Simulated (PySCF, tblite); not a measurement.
Isomers of C8H11PS. Computed with GFN2-xTB (tblite): harmonic, unscaled wavenumbers at the GFN2-xTB geometry, gas phase. This tight-binding method is rough: wavenumbers can miss measured ones by several per cent, in bad cases by 10 to 20. Modes of hydrogen on phosphorus can be 10 to 20 % off. One conformer each.

Electronic energies: PBE0/pcSseg-1 single points on the GFN2-xTB geometries (PySCF, gas phase).

```csv
SMILES,"electronic energy, lowest = 0 (kcal/mol)"
CP(c1cccs1)C1CC1,43.2
C=CC[P@]1(=S)C(C)=C1C=C,72.0
CCc1cc(SC)ccp1,25.9
Cc1cccc([P@@H](C)=S)c1,0.2
S=P1(C2CC2)C=CCC=C1,39.2
C[P@H](=S)Cc1ccccc1,0.0
C=CC1=C(C)[P@](C)(=S)C=C1,32.6
```

How do GFN2-xTB zero-point energies change the relative energies?

| SMILES | ZPE (kcal/mol) | of it from modes above 1550 cm⁻¹ | electronic (kcal/mol) | with ZPE, lowest = 0 (kcal/mol) | lowest mode (cm⁻¹) | rings |
| --- | --- | --- | --- | --- | --- | --- |
| C[P@H](=S)Cc1ccccc1 | 102.2 | 51.0 | 0.0 | 0.0 | 33 | 1 |
| Cc1cccc([P@@H](C)=S)c1 | 102.0 | 51.1 | 0.2 | 0.0 | 22 | 1 |
| CCc1cc(SC)ccp1 | 103.8 | 47.6 | 25.9 | 27.5 | 29 | 1 |
| C=CC1=C(C)[P@](C)(=S)C=C1 | 101.6 | 54.8 | 32.6 | 32.1 | 32 | 1 |
| S=P1(C2CC2)C=CCC=C1 | 103.5 | 52.3 | 39.2 | 40.5 | 31 | 2 |
| CP(c1cccs1)C1CC1 | 102.8 | 48.2 | 43.2 | 43.8 | 25 | 2 |
| C=CC[P@]1(=S)C(C)=C1C=C | 100.7 | 55.0 | 72.0 | 70.6 | 30 | 1 |

The zero-point energies span 3.1 kcal/mol, from `C=CC[P@]1(=S)C(C)=C1C=C` to `CCc1cc(SC)ccp1`. The order is unchanged, ties at the printed digit aside.

And how do the electronic energies of GFN2-xTB itself compare?

`C[P@H](=S)Cc1ccccc1` 2.5; `Cc1cccc([P@@H](C)=S)c1` 0.0; `CCc1cc(SC)ccp1` 33.2; `C=CC1=C(C)[P@](C)(=S)C=C1` 35.9; `S=P1(C2CC2)C=CCC=C1` 38.3; `CP(c1cccs1)C1CC1` 44.4; `C=CC[P@]1(=S)C(C)=C1C=C` 85.2 kcal/mol, lowest = 0. Against the energies above, taken from the same isomer `C[P@H](=S)Cc1ccccc1`, the largest difference is 10.7 kcal/mol.

What do entropy and thermal enthalpy add at 298.15 K and 1 bar (rigid rotor, harmonic oscillator, one conformer each)?

| SMILES | point group | symmetry number | S (cal/(mol K)) | H − H(0) (kcal/mol) | ZPE + H − H(0) − TS (kcal/mol) |
| --- | --- | --- | --- | --- | --- |
| C[P@H](=S)Cc1ccccc1 | C1 | 1 | 105.0 | 7.43 | 78.3 |
| CCc1cc(SC)ccp1 | C1 | 1 | 107.7 | 7.80 | 79.4 |
| C=CC1=C(C)[P@](C)(=S)C=C1 | C1 | 1 | 110.5 | 8.33 | 77.0 |
| S=P1(C2CC2)C=CCC=C1 | C1 | 1 | 105.2 | 7.41 | 79.5 |
| C=CC[P@]1(=S)C(C)=C1C=C | C1 | 1 | 118.3 | 8.98 | 74.4 |

Not tabulated: `Cc1cccc([P@@H](C)=S)c1` (lowest mode only 22 cm⁻¹); `CP(c1cccs1)C1CC1` (lowest mode only 24 cm⁻¹).

Wall times with 21 atoms in the input, where recorded: PBE0/pcSseg-1 NMR shielding in PySCF (7 runs), 50 to 88 s each. They ran on one thread of Arm Neoverse V1 or Arm Neoverse V2 (where recorded). The times give a sense of scale. Some hosts were shared with other jobs, which can slow a run.
